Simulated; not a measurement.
Harmonic frequencies (cm⁻¹) at PBE0-D4/def2-TZVP from the program: 48, 63, 101, 130, 198, 243, 284, 484, 539, 577, 638, 822, 888, 1341, 1798, 1955, 2872, 3870.

Each molecule was computed in one conformer, which needn't be the lowest.

Problem. Which molecule is it?
A. `CC1=CB1`
B. `O=[CH][SnH]([OH])[I]`
C. `[CH3][Al]1[BH][NH]1`
D. `C=C(S)Cl`

Solution. B.

Wall times of runs on species here: PBE0-D4/def2-TZVP vibrational analysis (4 runs), 75 s to 2.5 min each. They ran on 2 to 4 threads of various AMD EPYC and Arm Neoverse processors. Shared hosts; development build.
